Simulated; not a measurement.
Reactions of C2H7InO (`CC[O][InH2]`).

Program: an electronic-structure code. Geometries: PBE0-D4/def2-TZVP. ΔE: electronic, gas phase. CCSD(T)/CBS is the MP2 limit (def2-TZVPP, def2-QZVPP) plus CCSD(T) − MP2 in def2-TZVPP, frozen cores. This one scheme is used for every species. Elements past krypton have def2 core potentials. For Br, In, Te outer-core shells are correlated without core-valence functions, which leaves a few kJ/mol of doubt a bond. Scalar relativity is left out up to krypton. Each species was taken in one conformer, which may not be the lowest.

Problem. Order these by ΔE at CCSD(T)/CBS, lowest first. (An estimate is asked.)
A. `CC[O][InH2]` + `N[SiH](F)Br` → `CN[SiH](F)Br` + `C[O][InH2]`
B. `CC[O][InH2]` + HBr → `[Br][InH2]` + ethanol
C. `CC[O][InH2]` + `[CH2]1[NH][AlH]1` → `C[N]1[CH2][AlH]1` + `C[O][InH2]`
D. `CC[O][InH2]` + `NCB[TeH]` → `[InH2][BH][TeH]` + `CCOCN`
E. `CC[O][InH2]` + `OB(O)O` → `CCOB(O)O` + `[OH][InH2]`
F. `CC[O][InH2]` + `SS` → `CCSS` + `[OH][InH2]`
G. `CC[O][InH2]` + NH₃ → `[NH2][InH2]` + ethanol

Solution. B (-111.7 kJ/mol), F (-60.9 kJ/mol), E (-7.8 kJ/mol), G (+16.3 kJ/mol), C (+30.6 kJ/mol), A (+49.0 kJ/mol), D (+67.8 kJ/mol).

Largest T1 diagnostic: 0.017, for `[OH][InH2]`.

Wall times of runs on species here: PBE0-D4/def2-TZVP vibrational analysis (14 runs), 3.5 s to 5.3 min each. They ran on 2 to 4 threads of various AMD EPYC, Arm Neoverse and Intel Xeon processors (where recorded). Some shared hosts; development build.
